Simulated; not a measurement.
Values are calculated unless marked as measured or tabulated.
Task: U V, configuration [Rn] 5f2 (the NIST ground configuration). Level of theory: Dirac Kohn-Sham, PBE, spin-unpolarised, spherical densities, point nucleus; open shells are shared between the two j in proportion to 2j + 1 (a radial shooting solver on a logarithmic mesh with Libxc functionals). Some entries of the table are withheld. Estimate them.

orbital      occ.  eigenvalue (hartree)  <r^2> (bohr^2)  <r> (bohr)
1s1/2           2             -4258.280             (1)     0.01364
2s1/2           2             -796.3861        0.003852     0.05649
2p1/2           2             -767.7503        0.002656     0.04576
2p3/2           4             -627.0081        0.003822     0.05600
3s1/2           2             -202.0852         0.02492      0.1471
3p1/2           2             -189.1205         0.02240      0.1382
3p3/2           4             -156.6902         0.02853      0.1566
3d3/2           4             -136.2567         0.02141      0.1351
3d5/2           6             -129.6819         0.02304      0.1405
4s1/2           2             -52.54861          0.1157      0.3199
4p1/2           2                   (2)          0.1154      0.3183
4p3/2           4                   (3)          0.1430      0.3548
4d3/2           4             -29.00279          0.1425      0.3516
4d5/2           6             -27.44882          0.1513      0.3626
4f5/2           6             -15.28517          0.1452      0.3520
4f7/2           8             -14.88032          0.1496      0.3574
5s1/2           2             -12.76603          0.4977      0.6672
5p1/2           2             -10.50560          0.5413      0.6944
5p3/2           4              -8.50293          0.6702      0.7729
5d3/2           4              -5.19819          0.8490         (4)
5d5/2           6              -4.89965          0.9038         (5)
6s1/2           2              -3.08122           2.325       1.445
6p1/2           2              -2.40438           2.832       1.592
6p3/2           4              -2.04100           3.554       1.785
5f5/2    0.857143              -1.47263           2.061       1.316
5f7/2     1.14286              -1.43679           2.144       1.342

Result: 
(1) 1s1/2 <r^2> (bohr^2): 0.0002613
(2) 4p1/2 eigenvalue (hartree): -46.71687
(3) 4p3/2 eigenvalue (hartree): -38.26175
(4) 5d3/2 <r> (bohr): 0.8649
(5) 5d5/2 <r> (bohr): 0.8924

The calculation behind this took 0.16 s on one thread (processor not recorded).
